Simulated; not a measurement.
Reactions of CH8SSi2, SMILES `[SiH3]C([SiH3])S`.

Computed with an electronic-structure code on PBE0-D4/def2-TZVP structures; ΔE is electronic, products minus reactants. CCSD(T)/CBS is the MP2 limit (def2-TZVPP, def2-QZVPP) plus CCSD(T) − MP2 in def2-TZVPP, frozen cores. This one scheme is used for every species. DFT in def2-TZVPP. B3LYP here is the variant with VWN-RPA as its local correlation; programs differ in this. def2 core potentials past Kr. For Br, Ga, Ge, In, Se outer-core shells are correlated without core-valence functions, which leaves a few kJ/mol of doubt a bond. Scalar relativity is left out up to krypton. Each species was taken in one conformer, which may not be the lowest. Close contacts that the SMILES don't draw, and that count in the energies: O···B 1.68 Å in `BCO`.

```json
{"reaction": "`[SiH3]C([SiH3])S` + H₂O → `OC([SiH3])S` + SiH₄", "B2PLYP (eV)": "1.00", "CCSD/CBS(def2) (eV)": "1.13", "B3LYP-D4 (eV)": "1.01", "CCSD(T)/CBS(def2) (eV)": "1.15"}
{"reaction": "`[SiH3]C([SiH3])S` + `[OH][In]([SH])[Br]` → `[SiH3][O][In]([SH])[Br]` + `[SiH3]CS`", "B2PLYP (eV)": "-1.07", "CCSD/CBS(def2) (eV)": "-1.07", "B3LYP-D4 (eV)": "-1.01", "CCSD(T)/CBS(def2) (eV)": "-1.02"}
{"reaction": "`[SiH3]C([SiH3])S` + `BCO` → `BCO[SiH3]` + `[SiH3]CS`", "B2PLYP (eV)": "-0.95", "CCSD/CBS(def2) (eV)": "-0.93", "B3LYP-D4 (eV)": "-0.94", "CCSD(T)/CBS(def2) (eV)": "-0.84"}
{"reaction": "`[SiH3]C([SiH3])S` + `[NH2][GaH][OH]` → `[NH2][GaH][O][SiH3]` + `[SiH3]CS`", "B2PLYP (eV)": "-1.14", "CCSD/CBS(def2) (eV)": "-1.10", "B3LYP-D4 (eV)": "-1.09", "CCSD(T)/CBS(def2) (eV)": "-1.04"}
{"reaction": "`[SiH3]C([SiH3])S` + `NC(N)=O` → `NC(=O)[SiH3]` + `NC([SiH3])S`", "B2PLYP (eV)": "1.05", "CCSD/CBS(def2) (eV)": "1.09", "B3LYP-D4 (eV)": "1.04", "CCSD(T)/CBS(def2) (eV)": "1.07"}
{"reaction": "`[SiH3]C([SiH3])S` + `C[SiH](O)O` → `C[SiH](O)O[SiH3]` + `[SiH3]CS`", "B2PLYP (eV)": "-1.11", "CCSD/CBS(def2) (eV)": "-1.09", "B3LYP-D4 (eV)": "-1.09", "CCSD(T)/CBS(def2) (eV)": "-1.04"}
{"reaction": "`[SiH3]C([SiH3])S` + `N=CO` → `O/C=N/[SiH3]` + `[SiH3]CS`", "B2PLYP (eV)": "-0.54", "CCSD/CBS(def2) (eV)": "-0.47", "B3LYP-D4 (eV)": "-0.49", "CCSD(T)/CBS(def2) (eV)": "-0.44"}
{"reaction": "`[SiH3]C([SiH3])S` + `[GeH3][SeH]` → `[SiH3][Se][GeH3]` + `[SiH3]CS`", "B2PLYP (eV)": "-0.67", "CCSD/CBS(def2) (eV)": "-0.68", "B3LYP-D4 (eV)": "-0.64", "CCSD(T)/CBS(def2) (eV)": "-0.67"}
{"reaction": "`[SiH3]C([SiH3])S` + `COBCl` → `COB([SiH3])Cl` + `[SiH3]CS`", "B2PLYP (eV)": "0.18", "CCSD/CBS(def2) (eV)": "0.20", "B3LYP-D4 (eV)": "0.17", "CCSD(T)/CBS(def2) (eV)": "0.20"}
{"reaction": "`[SiH3]C([SiH3])S` + `[OH][Al]([OH])[F]` → `[OH][Al]([F])[O][SiH3]` + `[SiH3]CS`", "B2PLYP (eV)": "-1.16", "CCSD/CBS(def2) (eV)": "-1.13", "B3LYP-D4 (eV)": "-1.10", "CCSD(T)/CBS(def2) (eV)": "-1.07"}
```

Largest T1 diagnostic: 0.016, for `NC(=O)[SiH3]`.

Wall-clock times of runs on species here (3 to 13 atoms): PBE0-D4/def2-TZVPP single point (24 runs), 0.2 to 8.5 s each on 2 to 4 threads, plus one NVIDIA H100 GPU for one of the runs; CCSD(T)/def2-QZVPP single point (4 runs), 1.4 s to 9.2 min each on 2 threads, plus one NVIDIA H100 GPU for one of the runs; PBE0-D4/def2-TZVP relaxation (24 runs), 0.8 to 98 s each on 2 to 4 threads, plus one NVIDIA H100 GPU for 3 of the runs; PBE0-D4/def2-TZVP vibrational analysis (18 runs), 0.8 s to 3.2 min each on 2 to 4 threads. They ran on various AMD EPYC, Arm Neoverse and Intel Xeon processors (where recorded). Some hosts and some GPUs were shared with other jobs. The program was a development build.
